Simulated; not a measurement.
The numbers below are computed, except where a source is named.
Excited configurations of Bk I: one electron is placed in a higher orbital outside [Rn] 5f9 7s1. The ground configuration is [Rn] 5f9 7s2. Code: a radial shooting solver on a logarithmic mesh with Libxc functionals. Model: Dirac Kohn-Sham, PBE, spin-unpolarised, spherical densities, finite nucleus; open shells fill j = l - 1/2 first; Fermi nuclear charge, rms radius 5.82 fm (estimated from 0.836 A^(1/3) + 0.57 fm). Excitation = E - E(ground); binding = E(ion) - E, where the ion is the core of charge +1; n* = 1/sqrt(2 binding) in atomic units, and the quantum defect is n - n*.

outer orbital  excitation (eV)  binding (eV)     n*  quantum defect  eigenvalue (eV)  <r> (bohr)
6d3/2                    2.799         3.721  1.912           4.088           -0.976       3.876
6f5/2                    5.595         0.925  3.835           2.165           -0.429       16.93
7p1/2                    2.689         3.830  1.885           5.115           -1.903       5.287
7d3/2                    5.069         1.451  3.062           3.938           -0.717       11.91
7f5/2                    5.874         0.646  4.588           2.412           -0.367       28.57

The Delta-SCF ionisation energy is 6.520 eV (NIST Atomic Spectra Database: 6.198 eV, measured). Self-interaction in the functional shifts the binding energies and quantum defects, so they are the method's values and not measured ones. Spin polarisation and multiplet splitting are left out, so open shells lie too high by an amount that depends on their filling.

Beside tabulated values, note that spin-unpolarised runs miss the spin-polarisation part of the exchange energy of open shells.

Run times: 7 timed runs behind this took 0.28 to 0.42 s of wall time each (median 0.32 s), on one thread (processor not recorded).
